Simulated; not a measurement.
Q: Sg7+, configuration [Hg] 5f14 6p5 (not the ground configuration). Calculated with a radial shooting solver on a logarithmic mesh with Libxc functionals: non-relativistic Kohn-Sham, PBE, spin-polarised, spherical densities, point nucleus; open shells are filled with parallel spins first (spin-orbit coupling, left out, can overturn this in heavy ions); relativity is left out, which matters for an element this heavy. Some entries of the table are withheld. Estimate them.

orbital  occ.  eigenvalue (hartree)  r(max) (bohr)  <r> (bohr)
1s up       1             -4957.611       0.009468     0.01425
1s down     1             -4957.609       0.009468     0.01425
2s up       1             -887.5400        0.05103     0.05933
2s down     1             -887.5390        0.05103     0.05933
2p up       3             -862.8850        0.03942     0.04995
2p down     3             -862.8832        0.03942     0.04995
3s up       1             -236.6668         0.1367      0.1461
3s down     1             -236.6659         0.1367      0.1461
3p up       3             -224.2154         0.1277      0.1381
3p down     3             -224.2141         0.1277      0.1381
3d up       5             -200.9421        0.09892      0.1190
3d down     5             -200.9408        0.09892      0.1190
4s up       1             -66.63302         0.2927      0.3041
4s down     1             -66.63105         0.2927      0.3041
4p up       3             -60.59321         0.2883      0.3015
4p down     3             -60.59108         0.2883      0.3015
4d up       5             -49.25462         0.2743      0.2933
4d down     5             -49.25248         0.2743      0.2933
4f up       7             -33.31869         0.2265      0.2727
4f down     7             -33.31676         0.2265      0.2726
5s up       1             -17.64965         0.5801      0.6043
5s down     1             -17.64581         0.5801      0.6042
5p up       3             -15.09294         0.5911      0.6217
5p down     3             -15.08888         0.5912      0.6216
5d up       5             -10.49220         0.6161      0.6659
5d down     5             -10.48708         0.6161      0.6656
6s up       1              -5.11057          1.198       1.280
6s down     1              -5.07579          1.197       1.279
5f up       7              -4.79451         0.6791      0.8041
5f down     7              -4.78356         0.6788      0.8021
6p up       3                   (1)          1.278       1.379
6p down     2                   (2)          1.277       1.380

A: 
(1) 6p up eigenvalue (hartree): -4.29544
(2) 6p down eigenvalue (hartree): -4.25986

Timing: the run behind this took 0.27 s on one thread (processor not recorded).
